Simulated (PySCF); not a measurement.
Telling isomers of C₁₀H₁₂O apart by NMR

Gas phase, fast rotation and ring inversion assumed for equivalent nuclei, non-relativistic Hamiltonian, one conformer. GIAO PBE0/pcSseg-1 shieldings; GFN2-xTB structure; PySCF 2.14.0 with density-fitted response routines.

δ = σ(ref) − σ, references computed at the same level: 1H (σref 31.72) and 13C (σref 186.93) against TMS. Where no couplings were computed, multiplicities follow the n + 1 count of equivalent neighbours, and m marks all less simple cases (inequivalent or close neighbours, rings, F or P nearby). Shifts are as computed. Against solution values, carbons near 30 ppm lie about +3 ppm off and those near 130 ppm about +5 ppm. Of 1211 compounds with measured shifts, 218 miss one by over three times the rms of a fit or turn the order of signals round; such compounds aren't used in these exercises. OH and NH positions are gas-phase values without hydrogen bonding to other molecules.

(1) Tabulate the signals of `COc1c(C)ccc2c1CC2`, `CC(C)OC1c2ccccc21`, `Cc1cc(C)c(C=O)c(C)c1`, `C[C@H](O)C1=C/C=C\C=C/C=C\1` and their relative energies.

(2) What is the quickest way to tell COc1c(C)ccc2c1CC2 from C[C@H](O)C1=C/C=C\C=C/C=C\1?

(3) What is the quickest way to tell CC(C)OC1c2ccccc21 from Cc1cc(C)c(C=O)c(C)c1?

(4) What is the quickest way to tell COc1c(C)ccc2c1CC2 from CC(C)OC1c2ccccc21?

Answers

(1) 
| SMILES | carbon types | δC | δH | E rel. (kcal/mol) |
| --- | --- | --- | --- | --- |
| COc1c(C)ccc2c1CC2 | 4×C 2×CH 2×CH2 2×CH3 | 158.5, 149.6, 134.7, 130.8, 127.9, 119.7, 57.8, 30.8, 30.5, 21.1 | 7.31 (d, 1H), 6.85 (d, 1H), 4.15 (s, 3H), 3.49 (m, 2H), 3.20 (m, 2H), 2.28 (s, 3H) | 29.7 |
| CC(C)OC1c2ccccc21 | 2×C 6×CH 2×CH3 | 142.2, 135.3, 123.1, 69.4, 66.4, 24.3 | 7.83 (d, 2H), 7.60 (m, 2H), 5.99 (s, 1H), 2.94 (sept, 1H), 0.94 (d, 6H) | 66.6 |
| Cc1cc(C)c(C=O)c(C)c1 | 4×C 3×CH 3×CH3 | 196.1, 150.9, 150.3, 135.3, 131.0, 24.9, 24.3 | 10.98 (s, 1H), 7.19 (s, 2H), 2.83 (s, 6H), 2.47 (s, 3H) | 0.0 |
| C[C@H](O)C1=C/C=C\C=C/C=C\1 | 1×C 8×CH 1×CH3 | 161.5, 141.4, 141.2, 141.0, 140.7, 140.6, 139.7, 129.6, 75.5, 27.8 | 6.24 (m, 1H), 6.23 (m, 1H), 6.23 (m, 1H), 6.21 (m, 1H), 6.19 (m, 1H), 6.15 (m, 1H), 5.73 (d, 1H), 4.04 (q, 1H), 1.18 (d, 3H), 0.81 (br s, 1H) | 58.3 |

Energies are electronic energies at PBE0/pcSseg-1 on these geometries, without zero-point or thermal terms, each for the one conformer computed, which needn't be the lowest.

(2) Both give the same number of carbon signals, but DEPT or the intensities differ. The first has an sp3 CH2 on an aromatic ring at 30.8 ppm, the second an allylic sp3 CH bonded to O at 75.5 ppm. Their most deshielded carbons lie at 158.5 and 161.5 ppm. In the proton spectra the most deshielded non-exchanging signals are 7.31 (d, 1H) and 6.24 (m, 1H).

(3) Count the carbon signals: 6 against 7. The first has an sp3 CH bonded to O at 69.4 ppm, the second an aldehyde carbonyl carbon (CH) at 196.1 ppm. Their most deshielded carbons lie at 142.2 and 196.1 ppm. In the proton spectra the most deshielded non-exchanging signals are 7.83 (d, 2H) and 10.98 (s, 1H).

(4) Count the carbon signals: 10 against 6. The first has an sp3 CH2 on an aromatic ring at 30.8 ppm, the second a three-membered-ring carbon (CH) at 66.4 ppm. Their most deshielded carbons lie at 158.5 and 142.2 ppm. In the proton spectra the most deshielded non-exchanging signals are 7.31 (d, 1H) and 7.83 (d, 2H).

Timing: 4 timed runs behind this (PBE0/pcSseg-1 NMR shielding; inputs of 23 atoms) needed 57 s to 2.4 min of wall time each, on one thread of Arm Neoverse N1 or Arm Neoverse V1 (where recorded). Some hosts were shared with other jobs.
